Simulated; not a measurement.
The iron ion Fe3+, configuration [Ar] 3d5 (the NIST ground configuration).

Calculated with a radial shooting solver on a logarithmic mesh with Libxc functionals: scalar-relativistic Kohn-Sham, Wu-Cohen GGA, spin-polarised, spherical densities, finite nucleus; open shells are filled with parallel spins first; Fermi nuclear charge, rms radius 3.7377 fm.

Energy parts (hartree):
| part | energy |
|---|---|
| total | -1270.11942 |
| kinetic | 1285.39360 |
| electron-nucleus | -3006.60694 |
| Hartree | 505.54212 |
| exchange-correlation | -54.44819 |

Orbitals (lengths in bohr, moments of r in powers of bohr; r(max) is where P^2 peaks):
orbital  occ.  eigenvalue (hartree)   r(max)   <1/r>
1s down     1             -258.4890  0.03828   25.97
1s up       1             -258.4886  0.03828   25.97
2s up       1             -31.52424   0.2226   5.550
2s down     1             -31.42466   0.2224   5.561
2p up       3             -27.07242   0.1799   5.448
2p down     3             -26.99629   0.1796   5.459
3s up       1              -4.88937   0.6988   1.763
3s down     1              -4.66898   0.6999   1.753
3p up       3              -3.63588   0.7096   1.630
3p down     3              -3.41976   0.7113   1.618
3d up       5              -1.66130   0.6913   1.323
3d down     0              -1.45530   0.6997   1.293
4s up       0              -1.17130    1.988  0.5951
4p up       0              -0.90212    2.278  0.5154

The highest occupied level is 3d up at -45.206 eV. The density falls to 0.001 e/bohr^3 at r = 2.71 bohr. Summed over all electrons, <r^2> = 13.10 bohr^2, which gives a Langevin (diamagnetic) susceptibility term of -10.4 x 10^-6 cm^3/mol. Spin moment in Bohr magnetons: 5. For comparison, the ionisation energy in NIST's Atomic Spectra Database is 54.91 eV (measured). In exact Kohn-Sham theory the highest level is minus the ionisation energy, but local and semilocal functionals leave it too shallow, through self-interaction and a potential that decays too fast; potentials with the right tail come closer. The electron density at the nucleus is 1.519e+04 e/bohr^3 (large components only).

The run behind this took 0.2 s on one thread (processor not recorded).
